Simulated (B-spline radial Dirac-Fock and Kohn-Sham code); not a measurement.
Method: Dirac-Fock ΔSCF + Breit + QED. Computed with a B-spline atomic structure program. Free neutral atoms.

Question: Order these X-ray lines by photon energy, lowest first.
A. Hg Lα1
B. No Mγ
C. Nd Lγ2
D. W Lα1
E. Dy Lβ6
F. Ir Lβ4

Answer: B (4637.2 eV), C (6873.6 eV), E (7368.3 eV), D (8396.8 eV), A (9987.5 eV), F (10513.1 eV).
